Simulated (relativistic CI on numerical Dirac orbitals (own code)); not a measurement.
## Inner-shell lines of Zn27+

Computed by Dirac-Coulomb-Breit CI, orbitals from a KLI potential per configuration, a model potential for QED, valence Slater integrals scaled by 0.85 (own radial code, finite nucleus).

Configuration list: 1s2 2s, 1s 2s 2p, 1s 2s 3p, 1s 2p2, 1s 2p 3p, 1s2 2p. Levels of other configurations are missing.

The table holds the strongest lines. The upper levels have an inner-shell vacancy. Auger decay, open to those above the ionisation limit, is not computed, and radiative decays to configurations outside the model are missing too. Absolute energies can be off by a few tenths of a per cent, and at this charge the scaling can make term splittings too narrow, so close lines can change order. LS names give the leading component, which can be well under half, for lower levels too. Brackets number the levels in order of energy.

| λ (Å) | Upper | Lower | A (s⁻¹) | gA (s⁻¹) |
| --- | --- | --- | --- | --- |
| 1.39401 | 1s 2s 2p 4P°_3/2 [5] | 1s2 2s 2S_1/2 [1] | 7.38e+13 | 2.95e+14 |
| 1.39338 | 1s 2p2 4P_5/2 [13] | 1s2 2p 2P°_3/2 [3] | 1.45e+14 | 8.70e+14 |
| 1.39317 | 1s 2p2 4P_1/2 [9] | 1s2 2p 2P°_1/2 [2] | 1.52e+14 | 3.04e+14 |
| 1.39119 | 1s 2p2 2P_1/2 [14] | 1s2 2p 2P°_3/2 [3] | 2.48e+14 | 4.96e+14 |
| 1.39073 | 1s 2p2 2D_3/2 [15] | 1s2 2p 2P°_3/2 [3] | 1.35e+14 | 5.38e+14 |
| 1.38834 | 1s 2s 2p 2P°_1/2 [7] | 1s2 2s 2S_1/2 [1] | 4.85e+14 | 9.69e+14 |
| 1.3881 | 1s 2p2 2D_5/2 [16] | 1s2 2p 2P°_3/2 [3] | 3.19e+14 | 1.91e+15 |
| 1.38658 | 1s 2p2 2P_1/2 [14] | 1s2 2p 2P°_1/2 [2] | 9.48e+14 | 1.90e+15 |
| 1.38612 | 1s 2p2 2D_3/2 [15] | 1s2 2p 2P°_1/2 [2] | 6.12e+14 | 2.45e+15 |
| 1.38566 | 1s 2p2 2P_3/2 [17] | 1s2 2p 2P°_3/2 [3] | 1.08e+15 | 4.31e+15 |
| 1.38532 | 1s 2s 2p 2P°_3/2 [8] | 1s2 2s 2S_1/2 [1] | 8.34e+14 | 3.34e+15 |
| 1.384 | 1s 2p2 2S_1/2 [18] | 1s2 2p 2P°_3/2 [3] | 5.39e+14 | 1.08e+15 |
| 1.38303 | 1s 2s 2p 2P°_1/2 [10] | 1s2 2s 2S_1/2 [1] | 4.10e+14 | 8.21e+14 |
| 1.18431 | 1s 2p 3p 2P_1/2 [31] | 1s2 2p 2P°_1/2 [2] | 1.82e+14 | 3.65e+14 |
| 1.18415 | 1s 2p 3p 2D_3/2 [32] | 1s2 2p 2P°_1/2 [2] | 1.70e+14 | 6.80e+14 |
| 1.18406 | 1s 2p 3p 2D_5/2 [38] | 1s2 2p 2P°_3/2 [3] | 1.34e+14 | 8.04e+14 |
| 1.18347 | 1s 2p 3p 2S_1/2 [40] | 1s2 2p 2P°_3/2 [3] | 1.74e+14 | 3.48e+14 |
| 1.1823 | 1s 2p 3p 2P_3/2 [42] | 1s2 2p 2P°_3/2 [3] | 8.34e+13 | 3.33e+14 |
| 1.18218 | 1s 2s 3p 2P°_3/2 [22] | 1s2 2s 2S_1/2 [1] | 1.38e+14 | 5.52e+14 |
| 1.18199 | 1s 2s 3p 2P°_1/2 [23] | 1s2 2s 2S_1/2 [1] | 1.63e+14 | 3.26e+14 |

The run behind this took 0.16 s of wall time on one thread (processor not recorded).
